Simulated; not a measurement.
Coherent X-ray form factor from a spherical all-electron density. Method: non-relativistic Kohn-Sham, PBE, spin-polarised, spherical densities, point nucleus; computed with a radial shooting solver on a logarithmic mesh with Libxc functionals.

| sin(theta)/lambda (1/angstrom) | f0 (electrons) |
|---|---|
| 0.05 | 55.921 |
| 0.1 | 55.684 |
| 0.15 | 55.292 |
| 0.2 | 54.750 |
| 0.25 | 54.064 |
| 0.3 | 53.243 |
| 0.4 | 51.234 |
| 0.5 | 48.813 |
| 0.6 | 46.082 |
| 0.8 | 40.124 |
| 1 | 34.160 |
| 1.25 | 27.586 |
| 1.5 | 22.495 |
| 2 | 16.431 |

The species is in the configuration that NIST lists as its ground one. Which atom or ion scatters so?

Answer. The protactinium ion Pa35+, [Kr] 4d10 4f10. Extrapolating in s^2 from the first two rows gives f0(0) = 56.0, near the electron count 56; among species with that count, the fall with angle is slower the higher Z, and the table is that of Z = 91; from so few rows the species is fixed only to a neighbour or two.

The run behind this needed 0.18 s of wall time on one thread (processor not recorded).
